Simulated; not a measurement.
All-electron atom: Ne III in [He] 2s2 2p4.

All-electron calculation, Dirac Kohn-Sham, Wu-Cohen GGA, spin-unpolarised, spherical densities, finite nucleus; open shells are shared between the two j in proportion to 2j + 1; Fermi nuclear charge, rms radius 3.0055 fm. Program: a radial shooting solver on a logarithmic mesh with Libxc functionals.

Energy parts (hartree):
part                      energy
total                 -126.44063
kinetic                126.49892
electron-nucleus      -293.16785
Hartree                 51.19407
exchange-correlation   -10.96576

Orbitals (lengths in bohr, moments of r in powers of bohr; <r^-3> diverges for s and p1/2):
orbital     occ.  eigenvalue (hartree)  <1/r>  <r^-3>  small-component weight
1s1/2          2             -32.35385  9.620       -                1.23e-03
2s1/2          2              -2.86487  1.758       -                1.62e-04
2p1/2    1.33333              -2.01796  1.643       -                1.45e-04
2p3/2    2.66667              -2.01296  1.638   14.58                1.45e-04

The highest occupied level is 2p3/2 at -54.775 eV. The density falls to 0.001 e/bohr^3 at r = 2.38 bohr. For comparison, the ionisation energy in NIST's Atomic Spectra Database is 63.423 eV (measured). In exact Kohn-Sham theory the highest level is minus the ionisation energy, but local and semilocal functionals leave it too shallow, through self-interaction and a potential that decays too fast; potentials with the right tail come closer. The electron density at the nucleus is 651.6 e/bohr^3.

Run on one thread of a shared host, so times are rough (Arm Neoverse N1): 0.07 s of CPU time, 0.07 s wall, 13 iterations on 2189 mesh points.

Beside tabulated values, note that spin-unpolarised runs miss the spin-polarisation part of the exchange energy of open shells.
